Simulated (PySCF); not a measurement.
Electronic absorption of C7H7NS

Species: C7H7NS.
InChI=1S/C7H7NS/c1-8-6-3-2-4-7(9)5-6/h2-5,9H,1H2

Theory: PySCF, TDDFT PBE0/def2-SVPD, vertical, gas phase, core orbitals frozen in the response. Geometry: GFN2-xTB, one conformer, isolated molecule. Torsions of this conformer, `[CH2:1]=[N:2][c:3]1[cH:4][cH:5][cH:6][c:7]([SH:8])[cH:9]1`: C1–N2–C3–C4 48°, H–S8–C7–C6 178°.

Task: Predict the UV-vis stick spectrum at this level.

Result: 

```json
{"state": "S1", "E (eV)": "4.12", "λ (nm)": "301.0", "f": "0.066", "|μ| (D)": "2.06", "main configurations (H = HOMO, L = LUMO)": "H→L (61%), H-1→L (26%)"}
{"state": "S2", "E (eV)": "4.30", "λ (nm)": "288.5", "f": "0.011", "|μ| (D)": "0.80", "main configurations (H = HOMO, L = LUMO)": "H-1→L (57%), H→L (30%)"}
{"state": "S3", "E (eV)": "5.11", "λ (nm)": "242.4", "f": "0.085", "|μ| (D)": "2.10", "main configurations (H = HOMO, L = LUMO)": "H→L+1 (56%), H→L+2 (24%)"}
{"state": "S4", "E (eV)": "5.17", "λ (nm)": "239.7", "f": "0.036", "|μ| (D)": "1.35", "main configurations (H = HOMO, L = LUMO)": "H→L+2 (62%), H→L+1 (18%)"}
{"state": "S5", "E (eV)": "5.48", "λ (nm)": "226.2", "f": "0.070", "|μ| (D)": "1.84", "main configurations (H = HOMO, L = LUMO)": "H-1→L+1 (68%), H→L+3 (18%), H→L+1 (9%)"}
{"state": "S6", "E (eV)": "5.71", "λ (nm)": "217.1", "f": "0.195", "|μ| (D)": "3.00", "main configurations (H = HOMO, L = LUMO)": "H-2→L (75%), H-1→L (11%)"}
```

Triplets, Tamm–Dancoff:

```json
{"state": "T1", "E (eV)": "3.24", "λ (nm)": "383.0", "main configurations (H = HOMO, L = LUMO)": "H-1→L (53%), H→L (36%)"}
{"state": "T2", "E (eV)": "3.85", "λ (nm)": "321.8", "main configurations (H = HOMO, L = LUMO)": "H→L (45%), H-1→L (34%)"}
```

The lowest singlet comes at 301 nm (397 kJ/mol) in the ultraviolet; it is of moderate strength; its leading configuration is HOMO→LUMO (61%). The most intense listed level is S6 at 5.71 eV (217 nm, f = 0.195), 1.59 eV above S1. It is the last of those listed, so stronger ones may follow. Löwdin shares by element: HOMO carbon 38% or more, sulfur 38% (atoms not listed hold the other 24%); LUMO carbon 45% or more, nitrogen 23% (atoms not listed hold the other 32%). The listed states span 1.59 eV, and the widest gap between neighbours is 0.82 eV (S2 to S3). Orbital energies (eV): HOMO-3 -8.68, HOMO-2 -8.20, HOMO-1 -6.90, HOMO -6.41, LUMO -1.33, LUMO+1 -0.46, LUMO+2 0.17. Weighted by f, the mean energy of these states is 5.27 eV. Singlets were solved by full linear response, triplets in the Tamm–Dancoff approximation.

The TDDFT PBE0/def2-SVPD run behind this (16 atoms in its input) took 1.9 min on one thread (processor not recorded).
